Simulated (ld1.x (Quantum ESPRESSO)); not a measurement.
**Building the RRKJ potential for At (PBE, scalar-relativistic).**

The input file (ld1.x (Quantum ESPRESSO) 7.5):

```
&input
   title='At', zed=85., rel=1, dft='PBE', iswitch=3,
   config='[Xe] 4f14 5d10 6s2 6p4',
   nld=3, rlderiv=2.35, eminld=-6.0, emaxld=5.0, deld=0.02
 /
 &inputp
   pseudotype=2, tm=.false., rho0=0.02, lloc=0,
   nlcc=.true., new_core_ps=.true., rcore=0.85,
   file_pseudopw='At.UPF', file_wfcaegen='ae.wfc', file_wfcncgen='nc.wfc', file_beta='beta', file_chi='chi'
 /
3
6P  2  1   4.00   0.00  2.15  2.15  0.0
5D  3  2  10.00   0.00  1.50  1.50  0.0
6S  1  0   2.00   0.00  1.70  1.70  0.0
 &test
   configts(1)='5d10 6s2 6p4'
 /
```

Command:

```bash
ld1.x < At.in > At.out
```

The program printed (shortened: banner, matrices, multipoles, cross overlaps and the repeated all-electron block are left out):

```
[... start of the log left out ...]
     s(2P/2P) =  1.000000  <r> =   0.0588  <r2> =    0.0042  r(max) =   0.0454
     s(3S/3S) =  1.000000  <r> =   0.1659  <r2> =    0.0315  r(max) =   0.1526
     s(3P/3P) =  1.000000  <r> =   0.1685  <r2> =    0.0329  r(max) =   0.1545
     s(4S/4S) =  1.000000  <r> =   0.3632  <r2> =    0.1488  r(max) =   0.3438
     s(4P/4P) =  1.000000  <r> =   0.3884  <r2> =    0.1713  r(max) =   0.3614
     s(3D/3D) =  1.000000  <r> =   0.1528  <r2> =    0.0273  r(max) =   0.1249
     s(5S/5S) =  1.000000  <r> =   0.7885  <r2> =    0.6955  r(max) =   0.7370
     s(5P/5P) =  1.000000  <r> =   0.8949  <r2> =    0.9008  r(max) =   0.8248
     s(4D/4D) =  1.000000  <r> =   0.4064  <r2> =    0.1903  r(max) =   0.3706
     s(4F/4F) =  1.000000  <r> =   0.4177  <r2> =    0.2071  r(max) =   0.3270
     s(5D/5D) =  1.000000  <r> =   1.1207  <r2> =    1.4413  r(max) =   0.9703
     s(6S/6S) =  1.000000  <r> =   1.9206  <r2> =    4.1427  r(max) =   1.7029
     s(6P/6P) =  1.000000  <r> =   2.4759  <r2> =    6.9490  r(max) =   2.1326

     ------------------------ End of All-electron run ------------------------

     --------------------- Generating NC pseudopotential ---------------------

      Generating local pot.: lloc=0, matching radius rcloc =   1.7000

      Computing core charge for nlcc:

       r > 0.86 : true rho core
      Core charge pseudized with two Bessel functions
      Integrated core pseudo-charge :  19.99

      Wfc   6P  rcut= 2.133  Estimated cut-off energy=       38.19 Ry
     l=   1 Node at 0.58120528
      This function has    1 nodes for 0 < r <    2.133

 %%%%%%%%%%%%%%%%%%%%%%%%%%%%%%%%%%%%%%%%%%%%%%%%%%%%%%%%%%%%%%%%%%%%%%%%%%%%%%
     Error in routine compute_phi (1):
     phi has nodes before r_c
 %%%%%%%%%%%%%%%%%%%%%%%%%%%%%%%%%%%%%%%%%%%%%%%%%%%%%%%%%%%%%%%%%%%%%%%%%%%%%%

     stopping ...
```

The run stopped because the RRKJ expansion in Bessel functions gave a pseudo-wave with a node inside its radius.

The run took about 0.11 s on one core of a shared server CPU.
